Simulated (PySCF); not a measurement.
C$_{2}$H$_{10}$NPSi, singlet, at a GFN2-xTB geometry, with bond 8-2 at 1.4 times its length; PySCF with CASSCF(10,9)/STO-3G.

Here is a job for PySCF.
```python
from pyscf import gto, scf, mcscf
import numpy

mol = gto.M(
    atom='''
Si    0.38025549   -0.84959596    0.25051291
P     1.74631626    0.20499282   -1.17582258
N    -0.93110373    0.21134849    0.56106000
C    -1.34985759    1.26066024   -0.33499734
C    -1.97337905   -0.18595729    1.47227468
H     0.04197149   -2.13402903   -0.39592561
H     0.97687782   -1.14242886    1.56149247
H     2.45936213    1.44667438    0.12488123
H     2.78192152   -0.68513780   -0.98097288
H    -2.21098687    0.95519465   -0.94062757
H    -0.53029352    1.52355988   -1.00304616
H    -1.63305711    2.14813604    0.23919188
H    -2.33233434    0.68254220    2.03083963
H    -2.82462671   -0.62808801    0.94204737
H    -1.58628164   -0.91986349    2.17282347
''',
    basis='sto-3g',
    verbose=4,
)

mf = scf.RHF(mol)
mf.kernel()
mc = mcscf.CASSCF(mf, 9, 10)
mc.fix_spin_(ss=0.0)
mc.kernel()
occ = numpy.linalg.eigvalsh(mc.fcisolver.make_rdm1(mc.ci, mc.ncas, mc.nelecas))[::-1]
ss = mc.fcisolver.spin_square(mc.ci, mc.ncas, mc.nelecas)[0]
print('natural occupations', occ.round(4), ' <S^2>', round(ss, 4))
```

Output, abridged:

```
PySCF version 2.14.0

[INPUT] verbose = 4
[INPUT] num. atoms = 15
[INPUT] num. electrons = 58
[INPUT] charge = 0
[INPUT] spin (= nelec alpha-beta = 2S) = 0
[INPUT] symmetry False subgroup None
[INPUT] Mole.unit = angstrom
[INPUT] Symbol           X                Y                Z      unit          X                Y                Z       unit  Magmom
[...]
nuclear repulsion = 301.627502336884
number of shells = 29
number of NR pGTOs = 129
number of NR cGTOs = 43
basis = sto-3g
ecp = {}

******** <class 'pyscf.scf.hf.RHF'> ********
method = RHF
initial guess = minao
damping factor = 0
level_shift factor = 0
DIIS = <class 'pyscf.scf.diis.CDIIS'>
diis_start_cycle = 1
diis_space = 8
diis_damp = 0
SCF conv_tol = 1e-09
SCF conv_tol_grad = None
SCF max_cycles = 50
direct_scf = True
direct_scf_tol = 1e-13
Set gradient conv threshold to 3.16228e-05
Initial guess from minao.
init E= -756.869657680618
[...]
cycle= 1 E= -756.766919661128  delta_E= 0.103  |g|= 0.331  |ddm|= 4.43
[...]
cycle= 2 E= -756.806809641048  delta_E= -0.0399  |g|= 0.0999  |ddm|= 0.602
[...]
cycle= 3 E= -756.810392008027  delta_E= -0.00358  |g|= 0.0234  |ddm|= 0.17
[...]
cycle= 4 E= -756.810711508364  delta_E= -0.00032  |g|= 0.00307  |ddm|= 0.0619
[...]
cycle= 5 E= -756.810720395713  delta_E= -8.89e-06  |g|= 0.00105  |ddm|= 0.0103
[...]
cycle= 6 E= -756.810721569309  delta_E= -1.17e-06  |g|= 0.000244  |ddm|= 0.00424
[...]
cycle= 7 E= -756.810721648844  delta_E= -7.95e-08  |g|= 6.04e-05  |ddm|= 0.00111
[...]
cycle= 8 E= -756.810721653696  delta_E= -4.85e-09  |g|= 1.34e-05  |ddm|= 0.000277
[...]
cycle= 9 E= -756.810721653898  delta_E= -2.02e-10  |g|= 2.45e-06  |ddm|= 5.72e-05
[...]
Extra cycle  E= -756.810721653904  delta_E= -6.37e-12  |g|= 9.99e-07  |ddm|= 6.8e-06
converged SCF energy = -756.810721653904

******** <class 'pyscf.mcscf.mc1step.CASSCF'> ********
CAS (5e+5e, 9o), ncore = 24, nvir = 10
max_cycle_macro = 50
max_cycle_micro = 4
conv_tol = 1e-07
conv_tol_grad = None
orbital rotation max_stepsize = 0.02
orbital rotation threshold for CI restart = 0.01
augmented hessian ah_max_cycle = 30
augmented hessian ah_conv_tol = 1e-12
augmented hessian ah_linear dependence = 1e-14
augmented hessian ah_level shift = 1e-08
augmented hessian ah_start_tol = 2.5
augmented hessian ah_start_cycle = 3
augmented hessian ah_grad_trust_region = 3
kf_trust_region = 3
kf_interval = 4
ci_response_space = 4
ci_grad_trust_region = 3
with_dep4 0
natorb = False
canonicalization = True
sorting_mo_energy = False
[...]
CASCI E = -756.871060472054  S^2 = 0.0000000
[...]
               |grad[o]|=0.00175  |grad[c]|=0.00273  |ddm|=0.000574  |maxRot[o]|=0.00149
macro iter  41 ( 21 JK    4 micro), CASSCF E = -756.910056046522  dE = -1.48330724e-04  S^2 = 0.0000000
               |grad[o]|=0.00178  |grad[c]|=0.000761  |ddm|=0.000255  |maxRot[o]|=0.0321
macro iter  42 ( 21 JK    4 micro), CASSCF E = -756.910055697758  dE =  3.48764388e-07  S^2 = 0.0000000
               |grad[o]|=0.00139  |grad[c]|=0.00162  |ddm|=0.000315  |maxRot[o]|=0.0014
macro iter  43 ( 19 JK    4 micro), CASSCF E = -756.910121816383  dE = -6.61186253e-05  S^2 = 0.0000000
               |grad[o]|=0.00141  |grad[c]|=0.000448  |ddm|=0.000183  |maxRot[o]|=0.0175
macro iter  44 ( 21 JK    4 micro), CASSCF E = -756.910119604424  dE =  2.21195876e-06  S^2 = 0.0000000
               |grad[o]|=0.0012  |grad[c]|=0.00122  |ddm|=0.000219  |maxRot[o]|=0.00157
macro iter  45 ( 20 JK    4 micro), CASSCF E = -756.910212564071  dE = -9.29596467e-05  S^2 = 0.0000000
               |grad[o]|=0.00124  |grad[c]|=0.000797  |ddm|=0.000256  |maxRot[o]|=0.0319
macro iter  46 ( 20 JK    4 micro), CASSCF E = -756.910224884039  dE = -1.23199678e-05  S^2 = 0.0000000
               |grad[o]|=0.000831  |grad[c]|=0.00112  |ddm|=0.000204  |maxRot[o]|=0.00663
macro iter  47 ( 21 JK    4 micro), CASSCF E = -756.910224014877  dE =  8.69162022e-07  S^2 = 0.0000000
               |grad[o]|=0.000819  |grad[c]|=0.00203  |ddm|=0.000262  |maxRot[o]|=0.0015
macro iter  48 ( 21 JK    4 micro), CASSCF E = -756.910271062214  dE = -4.70473376e-05  S^2 = 0.0000000
               |grad[o]|=0.000847  |grad[c]|=0.00044  |ddm|=0.000106  |maxRot[o]|=0.0276
macro iter  49 ( 17 JK    4 micro), CASSCF E = -756.910268738175  dE =  2.32403931e-06  S^2 = 0.0000000
               |grad[o]|=0.000435  |grad[c]|=0.000857  |ddm|=0.000112  |maxRot[o]|=0.00297
macro iter  50 ( 23 JK    4 micro), CASSCF E = -756.910286741649  dE = -1.80034737e-05  S^2 = 0.0000000
               |grad[o]|=0.000536  |grad[c]|=0.00036  |ddm|=6.11e-05  |maxRot[o]|=0.0199
1-step CASSCF not converged,  50 macro (918 JK 187 micro) steps
CASSCF canonicalization
Density matrix diagonal elements [1.98183599 1.96787463 1.9114194  1.93170573 1.98794821 0.14191733
 0.03288785 0.01980093 0.02460993]
CASSCF energy = -756.910286741649
CASCI E = -756.910286741649  E(CI) = -18.1734984192433  S^2 = 0.0000000
natural occupations [1.9933 1.986  1.9734 1.9687 1.8612 0.1411 0.034  0.0277 0.0146]  <S^2> 0.0
```

The run did not converge; its last values are not results.
